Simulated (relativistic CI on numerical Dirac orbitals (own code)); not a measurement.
**Electric-dipole transitions in Md⁵⁵⁺**

Calculated at this level of theory: Dirac-Coulomb-Breit CI, separate exchange-only KLI orbitals for each configuration, QED by a radiative potential, unscaled Slater integrals (own radial code, finite nucleus).

CI space (outside the closed core [Ar] 3d10): 4s2 4p6 4d10, 4s2 4p6 4d9 4f, 4s2 4p5 4d10 4f, 4s 4p6 4d10 4f, 4s2 4p6 4d9 5s, 4s2 4p6 4d9 5p, 4s2 4p6 4d9 5d, 4s2 4p5 4d10 5s, 4s2 4p6 4d9 5f, 4s2 4p5 4d10 5p, 4s2 4p6 4d9 5g, 4s2 4p6 4d9 6s, 4s2 4p5 4d10 5d, 4s 4p6 4d10 5s, 4s2 4p6 4d9 6p, 4s2 4p5 4d10 5f, 4s2 4p6 4d9 6d, 4p6 4d10 4f2, 4p6 4d9 4f3, 4p5 4d10 4f3, 4p6 4d9 4f2 5s, 4p6 4d9 4f2 5p, 4p6 4d9 4f2 5d. Double excitations out of closed p, d and f shells are left out; levels of such configurations are missing from the list, as are those of other unlisted configurations, and high levels can miss mixing partners. These lack a partner that the ground configuration has and come out too high: 4s2 4p5 4d10 5s, 4s2 4p6 4d9 5f, 4s2 4p5 4d10 5p, 4s2 4p6 4d9 5g, 4s2 4p6 4d9 6s.

| λ vac (Å) | Lower | Upper | A (s⁻¹) | log gf | S velocity/length |
| --- | --- | --- | --- | --- | --- |
| 7.3603 | 4s2 4p6 4d10 1S_0 [1] | 4s2 4p6 4d9 5f 1P°_1 [94] | 7.51e+13 | 0.26 | 0.94 |
| 7.7136 | 4s2 4p6 4d10 1S_0 [1] | 4s2 4p6 4d9 5f 1P°_1 [84] | 1.06e+14 | 0.45 | 0.94 |
| 8.7959 | 4s2 4p6 4d9 4f 3P°_1 [3] | 4s2 4p6 4d9 5g 3D_2 [101] | 3.51e+13 | 0.31 | 0.95 |
| 8.8076 | 4s2 4p6 4d9 4f 3H°_4 [14] | 4s2 4p6 4d9 5g 3I_5 [116] | 6.94e+13 | 0.95 | 0.97 |
| 8.8144 | 4s2 4p6 4d9 4f 3D°_2 [5] | 4s2 4p6 4d9 5g 3F_3 [104] | 3.60e+13 | 0.47 | 0.96 |
| 8.8205 | 4s2 4p6 4d9 4f 3H°_5 [4] | 4s2 4p6 4d9 5g 3I_6 [102] | 6.92e+13 | 1.02 | 0.97 |
| 8.8291 | 4s2 4p6 4d9 4f 3F°_3 [6] | 4s2 4p6 4d9 5g 3G_4 [105] | 4.71e+13 | 0.70 | 0.97 |
| 8.8314 | 4s2 4p6 4d9 4f 3G°_4 [7] | 4s2 4p6 4d9 5g 3H_5 [107] | 5.86e+13 | 0.88 | 0.97 |
| 8.8401 | 4s2 4p6 4d9 4f 3G°_3 [16] | 4s2 4p6 4d9 5g 3H_4 [122] | 5.91e+13 | 0.79 | 0.97 |
| 8.9503 | 4s2 4p6 4d9 4f 1D°_2 [9] | 4s2 4p6 4d9 5g 1F_3 [106] | 4.91e+13 | 0.62 | 0.95 |
| 8.9573 | 4s2 4p6 4d9 4f 3H°_6 [8] | 4s2 4p6 4d9 5g 3I_7 [103] | 7.06e+13 | 1.10 | 0.97 |
| 8.9628 | 4s2 4p6 4d9 4f 3H°_5 [18] | 4s2 4p6 4d9 5g 3I_6 [119] | 7.03e+13 | 1.04 | 0.97 |
| 8.9699 | 4s2 4p6 4d9 4f 3F°_3 [19] | 4s2 4p6 4d9 5g 3F_4 [124] | 5.83e+13 | 0.80 | 0.96 |
| 8.9727 | 4s2 4p6 4d9 4f 3F°_4 [10] | 4s2 4p6 4d9 5g 3G_5 [108] | 5.91e+13 | 0.89 | 0.97 |
| 8.9749 | 4s2 4p6 4d9 4f 3G°_4 [20] | 4s2 4p6 4d9 5g 3H_5 [127] | 6.48e+13 | 0.94 | 0.97 |
| 8.9837 | 4s2 4p6 4d9 4f 3G°_5 [11] | 4s2 4p6 4d9 5g 3H_6 [109] | 6.31e+13 | 1.00 | 0.97 |
| 8.9874 | 4s2 4p6 4d9 4f 3D°_3 [12] | 4s2 4p6 4d9 5g 1G_4 [110] | 5.46e+13 | 0.77 | 0.97 |
| 26.210 | 4s2 4p6 4d10 1S_0 [1] | 4s2 4p6 4d9 4f 1P°_1 [21] | 1.12e+13 | 0.54 | 0.70 |
| 31.232 | 4s2 4p6 4d9 4f 3H°_5 [4] | 4s2 4p5 4d10 4f 3G_4 [23] | 2.53e+12 | 0.52 | 0.88 |
| 31.259 | 4s2 4p6 4d9 4f 3H°_6 [8] | 4s2 4p5 4d10 4f 3G_5 [26] | 2.45e+12 | 0.60 | 0.88 |

Terms are leading LS components. Brackets give the number of a level in order of energy, since labels repeat. The list gives strong lines, with weight on those to low levels, among the lowest 400 of 2658 levels, so that lines to higher ones, which can be the strongest, are missing. Levels whose partners in the same complex of configurations lie outside the list can be far off, and so can their lines. Rates are taken at the computed energies, electric ones in the length gauge. A velocity-to-length ratio far from 1 marks an uncertain rate.

At this charge energies of transitions that change n are usually good to better than 1 %, and those within a shell (Δn = 0) to a few per cent.

LS names give the leading component of a level, which can be under half, so a name can repeat, a term be missing and a line seem to break the LS rules.

Run time: the run behind this took 5.5 s of wall time on one thread of Intel Xeon Platinum 8259CL (Skylake/Cascade Lake). The host was shared, so the time is rough.
